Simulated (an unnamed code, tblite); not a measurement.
Series CpMo(NO)2X: gap (eV) at several levels, gas phase, relaxed structures; the unnamed code, xTB through tblite. Core potentials for Mo in the def2 sets, no spin–orbit coupling. Singlets are spin-restricted. The structures are stationary points that may keep the symmetry of their start. Remarks come from the PBE and PBE0 runs and from stability tests at other levels; not every state was tested.

```json
{"species": "MoCp(NO)2H (C5H6MoN2O2)", "state": "singlet", "geometry": "PBE0-D4/def2-SVP", "GFN1-xTB": "1.47", "GFN2-xTB": "1.14", "PBE-D4/def2-SVP": "1.72", "PBE-D4/def2-TZVP": "1.72", "PBE0-D4/def2-SVP": "3.67", "PBE0-D4/def2-TZVP": "3.67", "remarks": "–"}
{"species": "MoCp(NO)2(CN) (C6H5MoN3O2)", "state": "singlet", "geometry": "PBE-D4/def2-SVP", "GFN1-xTB": "1.36", "GFN2-xTB": "1.11", "PBE-D4/def2-SVP": "1.58", "PBE-D4/def2-TZVP": "1.61", "PBE0-D4/def2-SVP": "3.48", "PBE0-D4/def2-TZVP": "3.50", "remarks": "restricted SCF unstable in HF"}
```

Q: Estimate the rows for MoCp(NO)2F (C5H5FMoN2O2) (singlet, PBE-D4/def2-SVP geometry).

A: 
```csv
species,state,geometry,GFN1-xTB,GFN2-xTB,PBE-D4/def2-SVP,PBE-D4/def2-TZVP,PBE0-D4/def2-SVP,PBE0-D4/def2-TZVP,remarks
MoCp(NO)2F (C5H5FMoN2O2),singlet,PBE-D4/def2-SVP,1.22,0.95,1.40,1.42,3.42,3.44,restricted SCF unstable in HF
```

Over the 3 species that have every level, the mean is 1.35 at GFN1-xTB, 1.07 at GFN2-xTB, 1.57 at PBE-D4/def2-SVP, 1.58 at PBE-D4/def2-TZVP, 3.52 at PBE0-D4/def2-SVP, 3.54 at PBE0-D4/def2-TZVP. Orbital gaps grow with the share of exact exchange and aren't one observable across functionals.

Run times: 53 timed runs behind this (inputs of 16 to 17 atoms), on 1 to 4 threads of AMD EPYC 7R13 or Arm Neoverse V2, plus one NVIDIA H100 GPU for 18 of the runs. For example: PBE0-D4/def2-SVP relaxation in the unnamed code (16 atoms), 42 s on 4 threads. Each time covers all that its run computed. The hosts and some GPUs were shared, and the unnamed code was a development build.
